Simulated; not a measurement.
Md98+, configuration [He] 2s1. Calculated with a radial shooting solver on a logarithmic mesh with Libxc functionals: Dirac Kohn-Sham, PBE, spin-unpolarised, spherical densities, point nucleus.

Normalised radial functions P(r) = r R(r) (large component), r in bohr:

| r | 1s1/2 | 2s1/2 |
|---|---|---|
| 0.000547 | 2.5202 | 1.1219 |
| 0.0007179 | 2.9766 | 1.3183 |
| 0.0009499 | 3.5131 | 1.5448 |
| 0.001247 | 4.0971 | 1.7844 |
| 0.00165 | 4.7532 | 2.0415 |
| 0.002165 | 5.4229 | 2.2843 |
| 0.002865 | 6.1066 | 2.4975 |
| 0.003761 | 6.7063 | 2.6257 |
| 0.004976 | 7.1712 | 2.6127 |
| 0.006531 | 7.3712 | 2.3817 |
| 0.008642 | 7.2056 | 1.8313 |
| 0.01134 | 6.6030 | 0.9264 |
| 0.01501 | 5.5236 | -0.3888 |
| 0.0197 | 4.1471 | -1.9167 |
| 0.02607 | 2.6474 | -3.4409 |
| 0.03421 | 1.4063 | -4.4367 |
| 0.04527 | 0.5615 | -4.5430 |
| 0.05942 | 0.1636 | -3.6765 |
| 0.07862 | 0.0289 | -2.2300 |
| 0.1032 | 0.0030 | -0.9759 |
| 0.1365 | 0.0001 | -0.2658 |

1s1/2: eigenvalue -161817 eV, 0 radial nodes, <r> = 0.0117 bohr, 90 % of the charge inside 0.0220 bohr. 2s1/2: eigenvalue -41515 eV, 1 radial node at r = 0.0139 bohr, <r> = 0.0467 bohr, 90 % of the charge inside 0.0744 bohr.

The run behind this took 0.02 s on one thread (processor not recorded).
